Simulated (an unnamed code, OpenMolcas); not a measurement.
## Worked example: SiH2(SiH3)Br + CClF3 → SiH2(SiH3)Cl + CBrF3

Gas-phase species: SiH2(SiH3)Br, singlet; CClF3 `FC(F)(F)Cl`, singlet; SiH2(SiH3)Cl, singlet; CBrF3 (bromofluoroform) `FC(F)(F)Br`, singlet. The partners trade Br for Cl: Si–Br and C–Cl bonds give way to Si–Cl and C–Br.

Shapes, held fixed at every level: PBE0-D4/def2-TZVP. Programs: unnamed code, OpenMolcas 26.06. A level may come from different programs for different species; with the same settings they agree closely. The zero-point and thermal change to 298 K, harmonic and unscaled (PBE0-D4/def2-TZVP), is -0.3 kJ/mol.

At CCSD(T)/def2-TZVPP; 1 Eh = 2625.50 kJ/mol:

| species | energy (Eh) |
| --- | --- |
| SiH2(SiH3)Br | -3153.851061 |
| CClF3 | -796.987695 |
| SiH2(SiH3)Cl | -1040.873422 |
| CBrF3 | -2909.963939 |

Work out ΔH(298 K) of the reaction at this level.


1. Products less reactants: (-1040.873422) + (-2909.963939) − [(-3153.851061) + (-796.987695)] = 0.001395 Eh = +3.7 kJ/mol.
2. With the thermal change: +3.7 + (-0.3) = +3.4 kJ/mol.

Other levels give +1.1 (B3LYP/6-31G* (Cartesian functions)) to +5.7 kJ/mol (r2SCAN0-D4/def2-TZVPP). No measured value is set beside it here. Relativity is left out for Br. Outer-core shells of Br are correlated, in sets that cover them unevenly. That is about zero within the method's error.
